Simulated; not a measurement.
Reactions of `O=C[SiH](O)Cl`.

Calculated with an electronic-structure code (gas phase, PBE0-D4/def2-TZVP geometries, no zero-point term in ΔE). CBS: MP2 limit from def2 TZ/QZ plus the TZ coupled-cluster correction, frozen cores. This one scheme is used for every species. Functionals use def2-TZVPP. Elements past krypton have def2 core potentials. For Se, Sn outer-core shells are correlated without core-valence functions, which leaves a few kJ/mol of doubt a bond. Scalar relativity is left out up to krypton. One conformer a species, not always the lowest.

```json
{"reaction": "`O=C[SiH](O)Cl` → `ClC1O[SiH2]O1`", "CCSD/CBS(def2) (kJ/mol)": "96", "PBE0-D4 (kJ/mol)": "86", "PBE-D4 (kJ/mol)": "93", "B2PLYP (kJ/mol)": "99"}
{"reaction": "`O=C[SiH](O)Cl` + `[CH3][AlH][SiH2][SnH3]` → `O=C[SiH](O)[SnH3]` + `[CH3][AlH][SiH2]Cl`", "CCSD/CBS(def2) (kJ/mol)": "46", "PBE0-D4 (kJ/mol)": "44", "PBE-D4 (kJ/mol)": "40", "B2PLYP (kJ/mol)": "44"}
{"reaction": "`O=C[SiH](O)Cl` + `O[SiH](F)[SeH]` → `O[Si@H](Cl)[Si@@H](O)F` + `O=C[SeH]`", "CCSD/CBS(def2) (kJ/mol)": "82", "PBE0-D4 (kJ/mol)": "61", "PBE-D4 (kJ/mol)": "46", "B2PLYP (kJ/mol)": "69"}
{"reaction": "`O=C[SiH](O)Cl` + `O[SiH](Cl)CCl` → `O[Si@@H](Cl)[Si@@H](O)Cl` + `O=CCCl`", "CCSD/CBS(def2) (kJ/mol)": "15", "PBE0-D4 (kJ/mol)": "3", "PBE-D4 (kJ/mol)": "2", "B2PLYP (kJ/mol)": "13"}
{"reaction": "`O=C[SiH](O)Cl` → `C=O` + `O[Si]Cl`", "CCSD/CBS(def2) (kJ/mol)": "120", "PBE0-D4 (kJ/mol)": "127", "PBE-D4 (kJ/mol)": "114", "B2PLYP (kJ/mol)": "110"}
{"reaction": "`O=C[SiH](O)Cl` + `N[Si](N)(O)O` → `N[SiH](O)Cl` + `N[Si](O)(O)C=O`", "CCSD/CBS(def2) (kJ/mol)": "-3", "PBE0-D4 (kJ/mol)": "-3", "PBE-D4 (kJ/mol)": "-3", "B2PLYP (kJ/mol)": "-4"}
{"reaction": "`O=C[SiH](O)Cl` + H₂ → `O=C[SiH2]Cl` + H₂O", "CCSD/CBS(def2) (kJ/mol)": "85", "PBE0-D4 (kJ/mol)": "84", "PBE-D4 (kJ/mol)": "85", "B2PLYP (kJ/mol)": "89"}
{"reaction": "`O=C[SiH](O)Cl` + `C[O][Al]([OH])[F]` → `O=C[SiH](O)O` + `C[O][Al]([F])[Cl]`", "CCSD/CBS(def2) (kJ/mol)": "-31", "PBE0-D4 (kJ/mol)": "-27", "PBE-D4 (kJ/mol)": "-23", "B2PLYP (kJ/mol)": "-28"}
{"reaction": "`O=C[SiH](O)Cl` + `C#COC` → `CO[SiH](O)Cl` + `C#CC=O`", "CCSD/CBS(def2) (kJ/mol)": "-208", "PBE0-D4 (kJ/mol)": "-191", "PBE-D4 (kJ/mol)": "-185", "B2PLYP (kJ/mol)": "-204"}
{"reaction": "`O=C[SiH](O)Cl` + `B[C](=C)[AlH][CH3]` → `B[SiH](O)C=O` + `C=[C](Cl)[AlH][CH3]`", "CCSD/CBS(def2) (kJ/mol)": "199", "PBE0-D4 (kJ/mol)": "189", "PBE-D4 (kJ/mol)": "176", "B2PLYP (kJ/mol)": "198"}
```

Task: Give the CCSD(T)/CBS values in the same order. (Estimate.)

Result: Computed: 96, 47, 78, 16, 122, -3, 88, -30, -207, 197 kJ/mol.

Largest T1 diagnostic: 0.016, for `C#CC=O`.

Wall-clock times of runs on species here (2 to 13 atoms): PBE-D4/def2-TZVPP single point (28 runs), 0.1 to 7 s each on 2 to 4 threads, plus one NVIDIA H100 GPU for one of the runs; PBE0-D4/def2-TZVPP single point (28 runs), 0.05 to 9.6 s each on 2 to 4 threads, plus one NVIDIA H100 GPU for one of the runs; PBE0-D4/def2-TZVP relaxation (28 runs), 0.15 s to 7.7 min each on 2 to 4 threads, plus one NVIDIA H100 GPU for 2 of the runs; CCSD(T)/def2-TZVPP single point (28 runs), 0.1 s to 9.3 min each on 2 to 4 threads, plus one NVIDIA H100 GPU for 3 of the runs; PBE0-D4/def2-TZVP vibrational analysis (19 runs), 0.15 s to 5.8 min each on 2 to 4 threads. They ran on various AMD EPYC, Arm Neoverse and Intel Xeon processors (where recorded). Some hosts and some GPUs were shared with other jobs. The program was a development build.
